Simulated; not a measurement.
## Redistribution: CHF2I + C2H3F3O → CH2F2O + C2H2F3I

Species: CHF2I (difluoroiodomethane) `FC(F)I`, singlet; C2H3F3O (2,2,2-trifluoroethanol) `OCC(F)(F)F`, singlet; CH2F2O `OC(F)F`, singlet; C2H2F3I (1,1,1-trifluoro-2-iodoethane) `FC(F)(F)CI`, singlet. The partners trade I for OH; both sit on C, so the bond types are kept.

Shapes, held fixed at every level: PBE0-D4/def2-TZVP. Flexible molecules stand in one conformer, not always the lowest. Programs: an electronic-structure code. The zero-point and thermal change to 298 K, harmonic and unscaled (PBE0-D4/def2-TZVP), is -0.2 kJ/mol.

Task: Estimate ΔH(298 K) of this reaction.

Result: The highest level, CCSD(T)/def2-TZVPP, gives ΔH(298 K) = -81.9 kJ/mol; the levels span -96.5 to -72.6. The column of differences is taken from that level and isn't an error. No measured value is set beside it here. For atoms past krypton def2 sets carry core potentials with scalar relativity. Correlated rows may include outer-core shells of I, which these sets cover unevenly.

```csv
level,kind,ΔH(298 K) (kJ/mol),less CCSD(T)/def2-TZVPP
HF/def2-SVP,Hartree–Fock,-96.5,-14.6
r2SCAN-D4/def2-TZVPP,meta-GGA,-72.6,+9.3
BHLYP-D4/def2-TZVPP,global hybrid,-79.8,+2.1
wB97M-V/def2-TZVPP,range-separated hybrid,-78.1,+3.8
MP2/def2-SVP,perturbation theory,-95.1,-13.2
MP2/def2-TZVPP,perturbation theory,-85.9,-4.0
CCSD/def2-TZVPP,coupled cluster or CI,-82.8,-0.9
CCSD(T)/def2-TZVPP,coupled cluster or CI,-81.9,0.0
```

Cost: 24 timed runs behind this (inputs of 5 to 9 atoms) took 0.85 s to 4.8 min of wall time each (median 4.2 s), on 2 to 4 threads of AMD EPYC 9R45 or Arm Neoverse V2 (where recorded). Of these: BHLYP-D4/def2-TZVPP single point (4 runs), 0.85 to 2.9 s each; PBE0-D4/def2-TZVP vibrational analysis (4 runs), 39 s to 2.1 min each. Each time covers all that its run computed. Some hosts were shared, so the times are rough. The program was a development build.
